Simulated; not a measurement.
Results of a calculation; reference values are marked as such.
Al4+, configuration [He] 2s1.75 2p5.25 (fractional occupations, a model configuration). Code: a radial shooting solver on a logarithmic mesh with Libxc functionals. Model: scalar-relativistic Kohn-Sham, SCAN, spin-polarised, spherical densities, finite nucleus; open shells are filled with parallel spins first; meta-GGA in the generalised Kohn-Sham scheme; Fermi nuclear charge, rms radius 3.061 fm.

Normalised radial functions P(r) = r R(r), r in bohr:

r,1s up
0.008573,0.7033
0.01153,0.9089
0.01562,1.1665
0.021,1.4608
0.02846,1.7954
0.03827,2.1245
0.05186,2.4148
0.06973,2.5808
0.0945,2.5507
0.1271,2.2737
0.1722,1.7530
0.2315,1.1336
0.3138,0.5647
0.4218,0.2106
0.5717,0.0495
0.7686,0.0069
1.042,0.0004
1.401,0.0000
1.898,0.0000

1s up: eigenvalue -1601.2 eV, 0 radial nodes, <r> = 0.120 bohr, 90 % of the charge inside 0.215 bohr.

Timing: the calculation behind this needed 0.15 s (wall time) on one thread (processor not recorded).
